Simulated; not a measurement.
No IV, 99 electrons, occupied as [Rn] 5f13 (the NIST ground configuration). Calculated with a radial shooting solver on a logarithmic mesh with Libxc functionals: scalar-relativistic Kohn-Sham, r2SCAN, spin-polarised, spherical densities, finite nucleus; open shells are filled with parallel spins first (spin-orbit coupling, left out, can overturn this in heavy ions); meta-GGA in the generalised Kohn-Sham scheme; Fermi nuclear charge, rms radius 5.9 fm (estimated from 0.836 A^(1/3) + 0.57 fm).

Normalised radial functions P(r) = r R(r), r in bohr:

| r | 5d down | 6p up | 6p down |
|---|---|---|---|
| 0.001361 | 0.0001 | 0.0056 | 0.0055 |
| 0.00183 | 0.0002 | 0.0088 | 0.0087 |
| 0.002441 | 0.0005 | 0.0136 | 0.0135 |
| 0.003281 | 0.0011 | 0.0212 | 0.0211 |
| 0.004377 | 0.0022 | 0.0324 | 0.0322 |
| 0.005884 | 0.0048 | 0.0491 | 0.0488 |
| 0.007848 | 0.0099 | 0.0719 | 0.0715 |
| 0.01047 | 0.0203 | 0.1016 | 0.1011 |
| 0.01407 | 0.0412 | 0.1374 | 0.1366 |
| 0.01877 | 0.0794 | 0.1699 | 0.1690 |
| 0.02524 | 0.1480 | 0.1850 | 0.1840 |
| 0.03366 | 0.2530 | 0.1580 | 0.1571 |
| 0.04489 | 0.3921 | 0.0679 | 0.0675 |
| 0.06036 | 0.5301 | -0.0846 | -0.0841 |
| 0.0805 | 0.5633 | -0.2240 | -0.2227 |
| 0.1082 | 0.3580 | -0.2273 | -0.2261 |
| 0.1444 | -0.1171 | -0.0153 | -0.0152 |
| 0.1925 | -0.6456 | 0.2758 | 0.2743 |
| 0.2589 | -0.7588 | 0.3104 | 0.3087 |
| 0.3452 | -0.1534 | -0.0670 | -0.0666 |
| 0.4642 | 0.8362 | -0.4806 | -0.4779 |
| 0.6191 | 1.3802 | -0.3492 | -0.3471 |
| 0.8323 | 1.1642 | 0.3093 | 0.3075 |
| 1.11 | 0.6162 | 0.8659 | 0.8623 |
| 1.481 | 0.2108 | 0.9395 | 0.9387 |
| 1.991 | 0.0423 | 0.6233 | 0.6263 |
| 2.655 | 0.0047 | 0.2689 | 0.2720 |
| 3.57 | 0.0002 | 0.0671 | 0.0685 |
| 4.761 | 0.0000 | 0.0092 | 0.0095 |

5d down: eigenvalue -180.88 eV, 2 radial nodes at r = 0.136, 0.362 bohr, <r> = 0.715 bohr, 90 % of the charge inside 1.04 bohr. 6p up: eigenvalue -55.662 eV, 4 radial nodes at r = 0.0517, 0.146, 0.332, 0.734 bohr, <r> = 1.50 bohr, 90 % of the charge inside 2.16 bohr. 6p down: eigenvalue -55.269 eV, 4 radial nodes at r = 0.0517, 0.146, 0.332, 0.734 bohr, <r> = 1.50 bohr, 90 % of the charge inside 2.16 bohr.

The calculation behind this needed 0.31 s of wall time on one thread (processor not recorded).
